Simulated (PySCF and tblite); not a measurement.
The numbers below are computed, except where a source is named.
System: C5H11NO, numbered as in [CH3:1][N:2]1[CH2:3][CH2:4][CH2:5][O:6][CH2:7]1.

Motion: pyramidal inversion at N2. GFN2-xTB gives an electronic barrier of 6.7 kcal/mol and a reaction energy of 1.6 kcal/mol.

Problem. What does BP86/pcSseg-1 + D3(BJ) give on GFN2-xTB geometries?

Solution. A barrier of 6.0 kcal/mol, 0.7 below the tight-binding barrier (from unrounded values), a reaction energy of 1.0 kcal/mol and, with GFN2-xTB thermal terms, ΔG‡(298 K) = 4.7 kcal/mol and k = 2.1×10⁹ s⁻¹ (1 equivalent path).

Programs: tblite and PySCF.

Timing: the run behind this (18 atoms in its input) took 83 s on one thread of Intel Xeon 6975P-C, with a peak memory of 0.63 GiB. The host was shared with other jobs, which can slow a run.
